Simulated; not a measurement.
Two isomers of C3H8OSi: A = `OC1([SiH3])CC1`, B = `O[SiH]1CCC1`.

Program: an electronic-structure code. Geometries: PBE0-D4/def2-TZVP. ΔE: electronic, gas phase. CCSD(T)/CBS adds triple-zeta CCSD(T) − MP2 to the extrapolated MP2 energy (def2 sets, frozen cores). Functionals use def2-TZVPP. B3LYP here is the variant with VWN-RPA as its local correlation; programs differ in this. One conformer a species, not always the lowest.

A:

Z-matrix (Å, degrees):
```
C
Si 1 1.870
C 1 1.497 2 120.1
O 1 1.409 2 114.9 3 140.8
C 1 1.508 2 120.9 3 -70.5
H 2 1.488 1 109.3 3 41.7
H 2 1.486 1 111.0 3 -79.2
H 2 1.490 1 109.5 3 161.0
H 3 1.083 1 115.0 2 141.1
H 3 1.083 1 119.1 2 -1.4
H 4 0.962 1 108.0 2 72.3
H 5 1.084 1 119.1 2 0.4
H 5 1.083 1 115.7 2 -143.2
```

B:

```xyz
13

O     2.332   -0.521    0.580
Si    0.903   -0.417   -0.233
C     0.007    1.222   -0.341
C    -1.286    0.391   -0.103
C    -0.700   -0.848    0.631
H     3.055   -0.978    0.150
H     1.054   -1.092   -1.557
H     0.030    1.846   -1.234
H     0.227    1.844    0.530
H    -1.718    0.088   -1.060
H    -2.065    0.918    0.453
H    -0.626   -0.657    1.706
H    -1.213   -1.796    0.478
```

(1) Which is lower in electronic energy at CCSD(T)/CBS, and by how much? (Best estimate.)

(2) Give E(B) − E(A) in kcal/mol with r2SCAN-D4, CCSD/def2-TZVPP, ωB97M-V, B3LYP-D4, PBE0-D4, MP2/def2-TZVPP, B2PLYP. (Best estimate.)

Largest T1 diagnostic: 0.011.

## Answers

(1) Computed: B, by 56.8 kcal/mol.

(2) Computed: r2SCAN-D4 -55.0, CCSD/def2-TZVPP -55.8, ωB97M-V -55.7, B3LYP-D4 -53.9, PBE0-D4 -54.4, MP2/def2-TZVPP -57.6, B2PLYP -55.5. None reverses the order clearly.

From PBE to PBE0 (25 % exact exchange), in def2-TZVPP and without D4, E(B) − E(A) moves by −1.9 kcal/mol. In def2-TZVPP, CCSD(T) changes the Hartree–Fock value by −1.1 kcal/mol (the triples alone add +0.3 kcal/mol) and MP2 changes it by −3.1 kcal/mol.

Wall times of runs on species here (13 atoms): PBE0-D4/def2-TZVPP single point (2 runs), 2.2 to 3.3 s each; r2SCAN-D4/def2-TZVPP single point (2 runs), 3.1 to 5.5 s each; B3LYP-D4/def2-TZVPP single point (2 runs), 3.7 to 6 s each; wB97M-V/def2-TZVPP single point (2 runs), 7.5 to 13 s each; PBE0-D4/def2-TZVP relaxation (2 runs), 18 to 45 s each; CCSD(T)/def2-TZVPP single point (2 runs), 1.8 to 3.6 min each. They ran on 4 threads of Arm Neoverse V1 or Intel Xeon Platinum 8488C. The hosts were shared with other jobs. The program was a development build.
